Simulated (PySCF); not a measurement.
PySCF job for CH₂F, SMILES F[CH2], multiplicity 2, PBE/def2-TZVPD. Geometry optimised at B3LYP-D3(BJ)/def2-TZVPD. The isomer is the one that the SMILES or the coordinates give; other isomers of the formula were not compared.

```python
import numpy as np
from pyscf import gto, scf, dft, lo
from pyscf.data import radii
from pyscf.prop.polarizability import uks as pol

mol = gto.M(
    atom='''
    C    -0.65427088    0.05566014   -0.00000000
    F     0.68481716   -0.00955799    0.00000000
    H    -1.11886457   -0.12396947    0.95847117
    H    -1.11886457   -0.12396947   -0.95847117
    ''',
    basis='def2-TZVPD',
    charge=0,
    spin=1,
    max_memory=1600,
    verbose=4,
)
mf = dft.UKS(mol, xc='pbe').density_fit(auxbasis='def2-universal-jkfit')
mf.grids.level = 3
mf.conv_tol = 1e-10
mf.max_cycle = 100
mf.kernel()
fine, coarse = mf.grids, dft.Grids(mol).set(level=1).build(with_non0tab=True)
for _ in range(3):  # follow internal instabilities
    mf.grids = coarse
    mo, _, stable, _ = mf.stability(return_status=True, nroots=4)
    mf.grids = fine
    if stable:
        break
    mf.kernel(mf.make_rdm1(mo, mf.mo_occ))
mf.analyze()

dm = mf.make_rdm1()
dma, dmb = (dm[0], dm[1]) if dm.ndim == 3 else (dm / 2, dm / 2)
S, Zs, sl = mol.intor('int1e_ovlp'), mol.atom_charges(), mol.aoslice_by_atom()[:, 2:]
def atom_sum(d, blocks=sl):
    return np.array([d[p0:p1].sum() for p0, p1 in blocks])
pop = {'Mulliken': (atom_sum(np.diag(dma @ S)), atom_sum(np.diag(dmb @ S)))}
for name, c in (('lowdin', lo.orth_ao(mol, 'lowdin', pre_orth_ao=None)), ('meta_lowdin', lo.orth_ao(mol, 'meta_lowdin'))):
    c = S @ c
    pop[name] = (atom_sum(np.diag(c.T @ dma @ c)), atom_sum(np.diag(c.T @ dmb @ c)))

for name, (a, b) in pop.items():
    print(name, 'charges', (Zs - a - b).round(4), 'spin', (a - b).round(4))
PS, RS = (dma + dmb) @ S, (dma - dmb) @ S
mayer = np.array([[(PS[a:b, c:d] * PS[c:d, a:b].T + RS[a:b, c:d] * RS[c:d, a:b].T).sum() for c, d in sl] for a, b in sl])
c = S @ lo.orth_ao(mol, 'lowdin', pre_orth_ao=None)
wa, wb = c.T @ dma @ c, c.T @ dmb @ c
wiberg = np.array([[2 * (wa[a:b, e:f]**2 + wb[a:b, e:f]**2).sum() for e, f in sl] for a, b in sl])
for i in range(mol.natm):
    for j in range(i):
        if max(mayer[i, j], wiberg[i, j]) > 0.1:
            print(f'bond order {mol.atom_symbol(j)}{j + 1}-{mol.atom_symbol(i)}{i + 1}: Mayer {mayer[i, j]:.3f}, Wiberg (Lowdin) {wiberg[i, j]:.3f}')
# multipoles about the centre of nuclear charge
Zn = np.array([gto.charge(mol.atom_pure_symbol(i)) for i in range(mol.natm)])
O = Zn @ mol.atom_coords() / Zn.sum()
R = mol.atom_coords() - O
with mol.with_common_orig(O):
    r, rr = mol.intor('int1e_r'), mol.intor('int1e_rr').reshape(3, 3, mol.nao, mol.nao)
dip = (Zs @ R - np.einsum('xij,ij->x', r, dma + dmb)) * 2.541746473
q2 = np.einsum('a,ax,ay->xy', Zs, R, R) - np.einsum('xyij,ij->xy', rr, dma + dmb)
quad = (1.5 * q2 - 0.5 * np.trace(q2) * np.eye(3)) * 1.3450342
print('dipole / D', dip.round(4), 'traceless quadrupole (Buckingham) / D A', quad.round(4))
# charges fitted to the electrostatic potential on shells of 1.4 to 2.0 van der Waals radii
rv = radii.VDW[Zn]
leb = dft.LebedevGrid.MakeAngularGrid(50)[:, :3]
pts = np.vstack([p for s in (1.4, 1.6, 1.8, 2.0) for i in range(mol.natm) for p in [mol.atom_coord(i) + s * rv[i] * leb]
                 for p in [p[(np.linalg.norm(p[:, None] - mol.atom_coords(), axis=2) >= s * rv - 1e-6).all(1)]]])
A = 1 / np.linalg.norm(pts[:, None] - mol.atom_coords(), axis=2)
V = A @ Zs - np.hstack([np.einsum('gij,ij->g', mol.intor('int1e_grids', grids=p), dma + dmb) for p in np.array_split(pts, 40)])
n = mol.natm
esp = np.linalg.solve(np.block([[A.T @ A, np.ones((n, 1))], [np.ones((1, n)), np.zeros((1, 1))]]), np.r_[A.T @ V, mol.charge])[:n]
print('ESP charges', esp.round(4))
p = pol.Polarizability(mf)
p.max_cycle_cphf = 60
try:
    alpha = p.polarizability()
except RuntimeError as err:
    print('polarisability failed:', err)
```

Program output:

```
PySCF version 2.14.0

[INPUT] verbose = 4
[INPUT] num. atoms = 4
[INPUT] num. electrons = 17
[INPUT] charge = 0
[INPUT] spin (= nelec alpha-beta = 2S) = 1
[INPUT] symmetry False subgroup None
[INPUT] Mole.unit = angstrom
[INPUT] Symbol           X                Y                Z      unit          X                Y                Z       unit  Magmom
[INPUT]  1 C     -0.654270880000   0.055660140000   0.000000000000 AA   -1.236392774478   0.105182420655   0.000000000000 Bohr   0.0
[INPUT]  2 F      0.684817160000  -0.009557990000   0.000000000000 AA    1.294116877802  -0.018061983401   0.000000000000 Bohr   0.0
[INPUT]  3 H     -1.118864570000  -0.123969470000   0.958471170000 AA   -2.114347607779  -0.234268346107   1.811248009591 Bohr   0.0
[INPUT]  4 H     -1.118864570000  -0.123969470000  -0.958471170000 AA   -2.114347607779  -0.234268346107  -1.811248009591 Bohr   0.0

nuclear repulsion = 32.125274972474
number of shells = 37
number of NR pGTOs = 129
number of NR cGTOs = 95
basis = def2-TZVPD
ecp = {}


******** <class 'pyscf.df.df_jk.DFUKS'> ********
method = DFUKS
initial guess = minao
damping factor = 0
level_shift factor = 0
DIIS = <class 'pyscf.scf.diis.CDIIS'>
diis_start_cycle = 1
diis_space = 8
diis_damp = 0
SCF conv_tol = 1e-10
SCF conv_tol_grad = None
SCF max_cycles = 100
direct_scf = False
number electrons alpha = 9  beta = 8
XC library pyscf.dft.libxc version 7.1.2
    S. Lehtola, C. Steigemann, M. J. T. Oliveira, and M. A. L. Marques,  SoftwareX 7, 1–5 (2018)
XC functionals = pbe
    J. P. Perdew, K. Burke, and M. Ernzerhof,  Phys. Rev. Lett. 77, 3865 (1996)
    J. P. Perdew, K. Burke, and M. Ernzerhof,  Phys. Rev. Lett. 78, 1396 (1997)
    J. P. Perdew, K. Burke, and M. Ernzerhof,  Phys. Rev. Lett. 77, 3865 (1996)
    J. P. Perdew, K. Burke, and M. Ernzerhof,  Phys. Rev. Lett. 78, 1396 (1997)
radial grids:
    Treutler-Ahlrichs [JCP 102, 346 (1995); DOI:10.1063/1.469408] (M4) radial grids

[...]
MO #66  energy= 2.94580037143967   | 3.00879620013784   occ= 0 | 0
MO #67  energy= 2.97137429491078   | 3.01207116960308   occ= 0 | 0
MO #68  energy= 3.03533452771211   | 3.07137006998671   occ= 0 | 0
MO #69  energy= 3.07798721876849   | 3.12907809836091   occ= 0 | 0
MO #70  energy= 3.09067094385575   | 3.13211575066612   occ= 0 | 0
MO #71  energy= 3.15426048840176   | 3.21040898560609   occ= 0 | 0
MO #72  energy= 3.21906396609161   | 3.24885145815      occ= 0 | 0
MO #73  energy= 3.28958856765708   | 3.31461723593932   occ= 0 | 0
MO #74  energy= 3.30773820695026   | 3.32753552768863   occ= 0 | 0
MO #75  energy= 3.52312849726627   | 3.55058872973823   occ= 0 | 0
MO #76  energy= 3.63662675346146   | 3.66927027123441   occ= 0 | 0
MO #77  energy= 3.81724040924923   | 3.82572127423802   occ= 0 | 0
MO #78  energy= 3.91798309795983   | 3.92585242440226   occ= 0 | 0
MO #79  energy= 4.09077999845896   | 4.10914028063502   occ= 0 | 0
MO #80  energy= 4.40636656520722   | 4.42829351393905   occ= 0 | 0
MO #81  energy= 5.13880476700001   | 5.15520978773581   occ= 0 | 0
MO #82  energy= 6.71245368745789   | 6.72307270110441   occ= 0 | 0
MO #83  energy= 6.71256736487923   | 6.72325472021675   occ= 0 | 0
MO #84  energy= 6.81337206564668   | 6.82048420735936   occ= 0 | 0
MO #85  energy= 6.83935482248844   | 6.84729659464704   occ= 0 | 0
MO #86  energy= 7.13208364107787   | 7.14390206693565   occ= 0 | 0
MO #87  energy= 7.18154669278745   | 7.18257346087586   occ= 0 | 0
MO #88  energy= 7.25320513294088   | 7.25933949748083   occ= 0 | 0
MO #89  energy= 8.31924956668222   | 8.33478595816672   occ= 0 | 0
MO #90  energy= 8.33049232110768   | 8.34622053174252   occ= 0 | 0
MO #91  energy= 8.57892419319232   | 8.59507618345812   occ= 0 | 0
MO #92  energy= 8.61099465113637   | 8.61264747095772   occ= 0 | 0
MO #93  energy= 9.08498808648829   | 9.09049358922858   occ= 0 | 0
MO #94  energy= 22.0037110889655   | 22.0215019476328   occ= 0 | 0
MO #95  energy= 56.7167272276145   | 56.7211323638967   occ= 0 | 0

To work with the spin densities directly, `use mulliken_meta_spin()` only printing them here.

 ** Mulliken spin pop alpha/beta on meta-lowdin orthogonal AOs **
 ** Mulliken Spin Density (per AO)  **
spin_pop of  0 C 1s       -0.00001
spin_pop of  0 C 2s        0.05753
spin_pop of  0 C 3s        0.00039
spin_pop of  0 C 4s        0.00007
spin_pop of  0 C 5s        0.00000
spin_pop of  0 C 6s        0.00001
spin_pop of  0 C 2px       0.00940
spin_pop of  0 C 2py       0.84250
spin_pop of  0 C 2pz       0.01739
spin_pop of  0 C 3px      -0.00001
spin_pop of  0 C 3py       0.00473
spin_pop of  0 C 3pz      -0.00028
spin_pop of  0 C 4px      -0.00001
spin_pop of  0 C 4py       0.00029
spin_pop of  0 C 4pz       0.00002
spin_pop of  0 C 3dxy      0.00205
spin_pop of  0 C 3dyz     -0.00013
spin_pop of  0 C 3dz^2    -0.00056
spin_pop of  0 C 3dxz      0.00015
spin_pop of  0 C 3dx2-y2   -0.00042
spin_pop of  0 C 4dxy      0.00123
spin_pop of  0 C 4dyz     -0.00000
spin_pop of  0 C 4dz^2    -0.00002
spin_pop of  0 C 4dxz      0.00000
spin_pop of  0 C 4dx2-y2   -0.00002
spin_pop of  0 C 5dxy      0.00075
spin_pop of  0 C 5dyz     -0.00000
spin_pop of  0 C 5dz^2     0.00000
spin_pop of  0 C 5dxz     -0.00001
spin_pop of  0 C 5dx2-y2    0.00002
spin_pop of  0 C 4f-3     -0.00011
spin_pop of  0 C 4f-2     -0.00000
spin_pop of  0 C 4f-1      0.00005
spin_pop of  0 C 4f+0     -0.00010
spin_pop of  0 C 4f+1      0.00010
spin_pop of  0 C 4f+2     -0.00016
spin_pop of  0 C 4f+3     -0.00008
spin_pop of  1 F 1s       -0.00000
spin_pop of  1 F 2s        0.00165
spin_pop of  1 F 3s        0.00021
spin_pop of  1 F 4s        0.00001
spin_pop of  1 F 5s        0.00002
spin_pop of  1 F 6s        0.00001
spin_pop of  1 F 2px      -0.01195
spin_pop of  1 F 2py       0.10994
spin_pop of  1 F 2pz       0.00068
spin_pop of  1 F 3px       0.00001
spin_pop of  1 F 3py       0.00042
spin_pop of  1 F 3pz       0.00009
spin_pop of  1 F 4px      -0.00006
spin_pop of  1 F 4py       0.00077
spin_pop of  1 F 4pz      -0.00001
spin_pop of  1 F 5px       0.00001
spin_pop of  1 F 5py       0.00085
spin_pop of  1 F 5pz      -0.00000
spin_pop of  1 F 3dxy     -0.00005
spin_pop of  1 F 3dyz     -0.00000
spin_pop of  1 F 3dz^2    -0.00001
spin_pop of  1 F 3dxz     -0.00003
spin_pop of  1 F 3dx2-y2   -0.00003
spin_pop of  1 F 4dxy      0.00005
spin_pop of  1 F 4dyz     -0.00000
spin_pop of  1 F 4dz^2     0.00001
spin_pop of  1 F 4dxz      0.00001
spin_pop of  1 F 4dx2-y2    0.00003
spin_pop of  1 F 5dxy      0.00032
spin_pop of  1 F 5dyz     -0.00000
spin_pop of  1 F 5dz^2     0.00001
spin_pop of  1 F 5dxz     -0.00000
spin_pop of  1 F 5dx2-y2    0.00004
spin_pop of  1 F 4f-3     -0.00001
spin_pop of  1 F 4f-2      0.00000
spin_pop of  1 F 4f-1      0.00000
spin_pop of  1 F 4f+0      0.00000
spin_pop of  1 F 4f+1      0.00000
spin_pop of  1 F 4f+2     -0.00001
spin_pop of  1 F 4f+3     -0.00001
spin_pop of  2 H 1s       -0.02268
spin_pop of  2 H 2s       -0.00010
spin_pop of  2 H 3s        0.00011
spin_pop of  2 H 2px       0.00001
spin_pop of  2 H 2py       0.00246
spin_pop of  2 H 2pz       0.00003
spin_pop of  2 H 3px       0.00002
spin_pop of  2 H 3py       0.00129
spin_pop of  2 H 3pz      -0.00004
spin_pop of  3 H 1s       -0.02268
spin_pop of  3 H 2s       -0.00010
spin_pop of  3 H 3s        0.00011
spin_pop of  3 H 2px       0.00001
spin_pop of  3 H 2py       0.00246
spin_pop of  3 H 2pz       0.00003
spin_pop of  3 H 3px       0.00002
spin_pop of  3 H 3py       0.00129
spin_pop of  3 H 3pz      -0.00004
 ** Mulliken Spin Density (per atom)  **
spin density of  0 C =      0.93480
spin density of  1 F =      0.10300
spin density of  2 H =     -0.01890
spin density of  3 H =     -0.01890
 ** Mulliken pop alpha/beta on meta-lowdin orthogonal AOs **
 ** Mulliken pop       alpha | beta **
pop of  0 C 1s        0.99992 | 0.99993
pop of  0 C 2s        0.56493 | 0.50741
pop of  0 C 3s        0.00320 | 0.00282
pop of  0 C 4s        0.00024 | 0.00016
pop of  0 C 5s        0.00002 | 0.00002
pop of  0 C 6s        0.00002 | 0.00001
pop of  0 C 2px       0.34842 | 0.33901
pop of  0 C 2py       0.96346 | 0.12095
pop of  0 C 2pz       0.57939 | 0.56199
pop of  0 C 3px       0.00435 | 0.00435
pop of  0 C 3py       0.00492 | 0.00019
pop of  0 C 3pz       0.00270 | 0.00298
pop of  0 C 4px       0.00040 | 0.00041
pop of  0 C 4py       0.00031 | 0.00001
pop of  0 C 4pz       0.00026 | 0.00024
pop of  0 C 3dxy      0.00342 | 0.00137
pop of  0 C 3dyz      0.00025 | 0.00038
pop of  0 C 3dz^2     0.00071 | 0.00128
pop of  0 C 3dxz      0.00199 | 0.00184
pop of  0 C 3dx2-y2    0.00064 | 0.00106
pop of  0 C 4dxy      0.00124 | 0.00001
pop of  0 C 4dyz      0.00001 | 0.00001
pop of  0 C 4dz^2     0.00015 | 0.00017
pop of  0 C 4dxz      0.00001 | 0.00001
pop of  0 C 4dx2-y2    0.00002 | 0.00004
pop of  0 C 5dxy      0.00079 | 0.00003
pop of  0 C 5dyz      0.00001 | 0.00001
pop of  0 C 5dz^2     0.00014 | 0.00014
pop of  0 C 5dxz      0.00002 | 0.00002
pop of  0 C 5dx2-y2    0.00004 | 0.00002
pop of  0 C 4f-3      0.00010 | 0.00021
pop of  0 C 4f-2      0.00002 | 0.00002
pop of  0 C 4f-1      0.00010 | 0.00005
pop of  0 C 4f+0      0.00005 | 0.00015
pop of  0 C 4f+1      0.00052 | 0.00041
pop of  0 C 4f+2      0.00016 | 0.00032
pop of  0 C 4f+3      0.00010 | 0.00018
pop of  1 F 1s        0.99998 | 0.99998
pop of  1 F 2s        0.91506 | 0.91341
pop of  1 F 3s        0.00218 | 0.00197
pop of  1 F 4s        0.00032 | 0.00031
pop of  1 F 5s        0.00009 | 0.00007
pop of  1 F 6s        0.00010 | 0.00009
pop of  1 F 2px       0.76196 | 0.77391
pop of  1 F 2py       0.99018 | 0.88024
pop of  1 F 2pz       0.97794 | 0.97726
pop of  1 F 3px       0.00056 | 0.00055
pop of  1 F 3py       0.00049 | 0.00007
pop of  1 F 3pz       0.00221 | 0.00212
pop of  1 F 4px       0.00007 | 0.00013
pop of  1 F 4py       0.00085 | 0.00008
pop of  1 F 4pz       0.00011 | 0.00012
pop of  1 F 5px       0.00030 | 0.00029
pop of  1 F 5py       0.00095 | 0.00010
pop of  1 F 5pz       0.00015 | 0.00015
pop of  1 F 3dxy      0.00073 | 0.00077
pop of  1 F 3dyz      0.00000 | 0.00000
pop of  1 F 3dz^2     0.00059 | 0.00059
pop of  1 F 3dxz      0.00052 | 0.00055
pop of  1 F 3dx2-y2    0.00182 | 0.00185
pop of  1 F 4dxy      0.00010 | 0.00005
pop of  1 F 4dyz      0.00000 | 0.00001
pop of  1 F 4dz^2     0.00013 | 0.00012
pop of  1 F 4dxz      0.00007 | 0.00006
pop of  1 F 4dx2-y2    0.00052 | 0.00050
pop of  1 F 5dxy      0.00036 | 0.00003
pop of  1 F 5dyz      0.00001 | 0.00001
pop of  1 F 5dz^2     0.00002 | 0.00000
pop of  1 F 5dxz      0.00005 | 0.00006
pop of  1 F 5dx2-y2    0.00011 | 0.00008
pop of  1 F 4f-3      0.00003 | 0.00004
pop of  1 F 4f-2      0.00000 | 0.00000
pop of  1 F 4f-1      0.00000 | 0.00000
pop of  1 F 4f+0      0.00001 | 0.00001
pop of  1 F 4f+1      0.00005 | 0.00004
pop of  1 F 4f+2      0.00001 | 0.00002
pop of  1 F 4f+3      0.00006 | 0.00008
pop of  2 H 1s        0.41885 | 0.44153
pop of  2 H 2s        0.00297 | 0.00307
pop of  2 H 3s        0.00165 | 0.00154
pop of  2 H 2px       0.00047 | 0.00046
pop of  2 H 2py       0.00251 | 0.00005
pop of  2 H 2pz       0.00046 | 0.00043
pop of  2 H 3px       0.00064 | 0.00062
pop of  2 H 3py       0.00133 | 0.00004
pop of  2 H 3pz       0.00028 | 0.00032
pop of  3 H 1s        0.41885 | 0.44153
pop of  3 H 2s        0.00297 | 0.00307
pop of  3 H 3s        0.00165 | 0.00154
pop of  3 H 2px       0.00047 | 0.00046
pop of  3 H 2py       0.00251 | 0.00005
pop of  3 H 2pz       0.00046 | 0.00043
pop of  3 H 3px       0.00064 | 0.00062
pop of  3 H 3py       0.00133 | 0.00004
pop of  3 H 3pz       0.00028 | 0.00032
In total             9.00000 | 8.00000
 [note: PySCF takes these on meta-Lowdin orbitals]
 ** Mulliken atomic charges   ( Nelec_alpha | Nelec_beta ) **
charge of  0C =     -0.03120  (     3.48300      2.54820 )
charge of  1F =     -0.21439  (     4.65870      4.55570 )
charge of  2H =      0.12280  (     0.42915      0.44805 )
charge of  3H =      0.12280  (     0.42915      0.44805 )
Dipole moment(X, Y, Z, Debye): -1.11859, -0.31151, -0.00000
Mulliken charges [-0.2551 -0.1632  0.2092  0.2092] spin [ 0.921   0.0814 -0.0012 -0.0012]
lowdin charges [-0.047  -0.0398  0.0434  0.0434] spin [0.7179 0.1886 0.0467 0.0467]
meta_lowdin charges [-0.0312 -0.2144  0.1228  0.1228] spin [ 0.9348  0.103  -0.0189 -0.0189]
bond order C1-F2: Mayer 1.067, Wiberg (Lowdin) 2.373
bond order C1-H3: Mayer 0.960, Wiberg (Lowdin) 0.973
bond order F2-H3: Mayer 0.024, Wiberg (Lowdin) 0.214
bond order C1-H4: Mayer 0.960, Wiberg (Lowdin) 0.973
bond order F2-H4: Mayer 0.024, Wiberg (Lowdin) 0.214
bond order H3-H4: Mayer 0.024, Wiberg (Lowdin) 0.136
dipole / D [-1.1186 -0.3115 -0.    ] traceless quadrupole (Buckingham) / D A [[-0.0317  0.5746  0.    ]
 [ 0.5746 -1.4834  0.    ]
 [ 0.      0.      1.5151]]
ESP charges [-0.3303 -0.0501  0.1902  0.1902]
Isotropic polarizability 17.3391339771
Polarizability anisotropy 2.04467230764
```

The calculation finished and met its thresholds.
